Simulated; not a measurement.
Reactions of CH$_{6}$AlClSi (`[CH3][AlH][SiH2]Cl`).

Computed with an electronic-structure code on PBE0-D4/def2-TZVP structures; ΔE is electronic, products minus reactants. CCSD(T)/CBS adds triple-zeta CCSD(T) − MP2 to the extrapolated MP2 energy (def2 sets, frozen cores). This one scheme is used for every species. DFT in def2-TZVPP. def2 core potentials past Kr. For Te outer-core shells are correlated without core-valence functions, which leaves a few kJ/mol of doubt a bond. One conformer a species, not always the lowest. Close contacts that the SMILES don't draw, and that count in the energies: Cl···Al 2.50 Å in `[SiH3][CH2][AlH][SiH2]Cl`.

```tsv
reaction	PBE0-D4 (eV)	CCSD/CBS(def2) (eV)	r2SCAN-D4 (eV)
`[CH3][AlH][SiH2]Cl` + `C[SiH2]N[SiH3]` → `[SiH3]N[SiH2][SiH2]Cl` + `[CH3][AlH][CH3]`	0.12	0.14	0.10
`[CH3][AlH][SiH2]Cl` + `N[SiH3]` → `[SiH3]N[SiH2]Cl` + `[CH3][AlH2]`	-0.58	-0.73	-0.67
`[CH3][AlH][SiH2]Cl` + H₂S → `[CH3][AlH][SiH2]S` + HCl	0.34	0.39	0.37
`[CH3][AlH][SiH2]Cl` + `NCF` → `FCN[SiH2]Cl` + `[CH3][AlH2]`	-0.37	-0.52	-0.46
`[CH3][AlH][SiH2]Cl` + `[SiH3]S` → `[CH3][AlH][SiH2]S` + `[SiH3]Cl`	-0.01	-0.02	-0.02
`[CH3][AlH][SiH2]Cl` + `[SiH3]N[SiH2]Cl` → `[SiH3]N([SiH2]Cl)[SiH2]Cl` + `[CH3][AlH2]`	-0.46	-0.59	-0.54
`[CH3][AlH][SiH2]Cl` + `F[SiH2]CC[SiH3]` → `[SiH3][CH2][AlH][SiH2]Cl` + `CC[SiH2]F`	-0.25	-0.18	-0.28
`[CH3][AlH][SiH2]Cl` + H₂Te → `[CH3][AlH][TeH]` + `[SiH3]Cl`	-1.23	-1.33	-1.29
`[CH3][AlH][SiH2]Cl` + `N[Si](Cl)(Cl)Cl` → `Cl[SiH2]N[Si](Cl)(Cl)Cl` + `[CH3][AlH2]`	-0.51	-0.65	-0.59
```

**Question.** Give the CCSD(T)/CBS values in the same order. (Estimate.)

**Answer.** The calculation gave: 0.12, -0.72, 0.37, -0.51, -0.02, -0.61, -0.23, -1.33, -0.66 eV.

Largest T1 diagnostic: 0.011, for `[SiH3][CH2][AlH][SiH2]Cl`.

Wall times of runs on species here (2 to 14 atoms): PBE0-D4/def2-TZVPP single point (22 runs), 0.2 to 10 s each on 2 to 4 threads, plus one NVIDIA H100 GPU for 2 of the runs; PBE0-D4/def2-TZVP vibrational analysis (18 runs), 1.5 s to 5.8 min each on 2 to 4 threads, plus one NVIDIA H100 GPU for one of the runs. They ran on various AMD EPYC, Arm Neoverse and Intel Xeon processors (where recorded). Some hosts and some GPUs were shared, and the program was a development build.
